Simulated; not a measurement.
Total energies of Ni(bpy)Br2 (C10H8Br2N2Ni) from the program at PBE-D4/def2-TZVP, gas phase (1 Eh = 27.2114 eV = 2625.5 kJ/mol). The reference geometry is relaxed at r2SCAN-D4/def2-SVP.

```xyz
23

Ni    1.128   -0.224   -1.925
N     1.150    0.905   -0.374
C     1.986    1.934   -0.127
C     1.917    2.695    1.035
C     0.948    2.396    1.996
C     0.081    1.335    1.750
C     0.203    0.608    0.561
C    -0.646   -0.519    0.195
C    -1.687   -1.015    0.988
C    -2.434   -2.100    0.539
C    -2.111   -2.658   -0.701
C    -1.065   -2.118   -1.442
N    -0.336   -1.067   -1.015
H     2.725    2.125   -0.912
H     2.624    3.516    1.174
H     0.869    2.976    2.919
H    -0.689    1.069    2.476
H    -1.907   -0.551    1.951
H    -3.250   -2.502    1.144
H    -2.662   -3.510   -1.105
H    -0.771   -2.516   -2.419
Br    1.026   -1.616   -3.760
Br    2.900    0.837   -2.947
```

```csv
state,geometry,energy (Eh)
charge 0 singlet,reference,-7150.79427
charge 1 doublet,reference,-7150.52719
charge -1 doublet,reference,-7150.85277
charge 0 triplet,relaxed at r2SCAN-D4/def2-SVP,-7150.78483
```

Single mean-field runs in def2-TZVP are fitted with def2-universal-jkfit.

(1) Work out the vertical ionisation energy to the doublet.

(2) Work out the vertical electron affinity, to the doublet.

(3) Give the fundamental gap IE − EA, the Mulliken electronegativity (IE + EA)/2 and the hardness (IE − EA)/2.

(4) Which of the charge 0 states is lowest, and how far above it are the others?

(1) E(charge 1 doublet) − E(charge 0 singlet) = -7150.52719 − (-7150.79427) = 0.26708 Eh = 7.27 eV. For comparison, −ε of the highest occupied level is 4.86 eV at this level, 2.41 eV less.

(2) E(charge 0 singlet) − E(charge -1 doublet) = -7150.79427 − (-7150.85277) = 0.05850 Eh = 1.59 eV. The basis lacks diffuse functions, which makes affinities too small.

(3) From the values in Eh: IE − EA = 0.26708 − 0.05850 = 0.20858 Eh = 5.68 eV; (IE + EA)/2 = 4.43 eV; (IE − EA)/2 = 2.84 eV. The HOMO–LUMO gap of the same run is 1.28 eV, 4.40 eV smaller than the fundamental gap.

(4) The singlet. triplet: -7150.78483 − (-7150.79427) = 0.00944 Eh = 24.8 kJ/mol.

The restricted singlet is unstable towards broken spin symmetry in Hartree–Fock (as tested in another run); at PBE-D4/def2-TZVP this wasn't settled. At PBE-D4/def2-TZVP the gap within one spin of the charge 1 doublet nearly closes, so an electron or hole may be smeared out by delocalisation error. At PBE-D4/def2-TZVP the gap within one spin of the charge -1 doublet nearly closes, so an electron or hole may be smeared out by delocalisation error. At PBE-D4/def2-TZVP the highest occupied level of the charge -1 doublet lies above zero (up to 0.46 eV). By energy differences its removal costs 1.59 eV (vertical, to the charge 0 singlet, at PBE-D4/def2-TZVP); self-interaction error and the lack of diffuse functions both raise the level.

Time and hardware: 4 timed runs behind this (PBE-D4/def2-TZVP single point; inputs of 23 atoms) needed 6.5 to 42 s of wall time each, on 8 threads of Intel Xeon 6975P-C. Launch command: `dft run in.yaml --threads 8 --pin off --events-out ev --progress --plain --max-ram 19148MiB`. The hosts were shared with other jobs. The program was a development build.
